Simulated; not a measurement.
Results of a calculation; reference values are marked as such.
All-electron atom: the argon ion Ar3+ in [Ne] 3s2 3p3 (the NIST ground configuration). Level of theory: non-relativistic Kohn-Sham, PBE, spin-polarised, spherical densities, point nucleus; open shells are filled with parallel spins first (a radial shooting solver on a logarithmic mesh with Libxc functionals).

Normalised radial functions P(r) = r R(r), r in bohr:

r	2s up	2p up	2p down
0.006377	0.2391	0.0071	0.0071
0.00719	0.2655	0.0089	0.0089
0.008106	0.2943	0.0113	0.0112
0.00914	0.3255	0.0142	0.0142
0.01022	0.3568	0.0176	0.0176
0.01153	0.3925	0.0221	0.0221
0.013	0.4304	0.0277	0.0277
0.01465	0.4702	0.0347	0.0347
0.01639	0.5087	0.0427	0.0427
0.01848	0.5508	0.0533	0.0533
0.02083	0.5931	0.0664	0.0664
0.02349	0.6344	0.0825	0.0824
0.02628	0.6710	0.1007	0.1006
0.02963	0.7065	0.1243	0.1242
0.0334	0.7362	0.1529	0.1528
0.03766	0.7577	0.1874	0.1872
0.04246	0.7684	0.2285	0.2283
0.0475	0.7660	0.2738	0.2736
0.05355	0.7468	0.3306	0.3303
0.06038	0.7073	0.3967	0.3963
0.06808	0.6442	0.4727	0.4723
0.07614	0.5613	0.5530	0.5525
0.08585	0.4446	0.6488	0.6482
0.0968	0.2980	0.7542	0.7535
0.1091	0.1219	0.8677	0.8669
0.1221	-0.0672	0.9789	0.9779
0.1376	-0.2916	1.1005	1.0994
0.1552	-0.5316	1.2204	1.2192
0.175	-0.7770	1.3331	1.3318
0.1957	-1.0000	1.4260	1.4248
0.2207	-1.2190	1.5059	1.5049
0.2488	-1.4027	1.5585	1.5578
0.2805	-1.5374	1.5776	1.5773
0.3138	-1.6087	1.5610	1.5612
0.3538	-1.6206	1.5044	1.5052
0.3989	-1.5647	1.4083	1.4096
0.4497	-1.4466	1.2770	1.2787
0.5071	-1.2781	1.1181	1.1198
0.5672	-1.0904	0.9541	0.9554
0.6395	-0.8753	0.7727	0.7735
0.721	-0.6649	0.5975	0.5976
0.8129	-0.4764	0.4396	0.4385
0.9093	-0.3295	0.3142	0.3119
1.025	-0.2072	0.2065	0.2037
1.156	-0.1203	0.1266	0.1240
1.303	-0.0639	0.0717	0.0698
1.458	-0.0324	0.0390	0.0377
1.644	-0.0140	0.0184	0.0177
1.853	-0.0054	0.0078	0.0075
2.089	-0.0018	0.0029	0.0028
2.337	-0.0006	0.0010	0.0010
2.635	-0.0001	0.0003	0.0003
2.971	0.0000	0.0001	0.0001
3.35	0.0000	0.0000	0.0000
3.747	0.0000	0.0000	0.0000
4.224	0.0000	0.0000	0.0000
4.763	0.0000	0.0000	0.0000

2s up: eigenvalue -342.77 eV, 1 radial node at r = 0.117 bohr, <r> = 0.416 bohr, 90 % of the charge inside 0.649 bohr. 2p up: eigenvalue -278.16 eV, 0 radial nodes, <r> = 0.376 bohr, 90 % of the charge inside 0.623 bohr. 2p down: eigenvalue -277.17 eV, 0 radial nodes, <r> = 0.376 bohr, 90 % of the charge inside 0.622 bohr.

Time and hardware: the run behind this needed 0.19 s of wall time on one thread (processor not recorded).
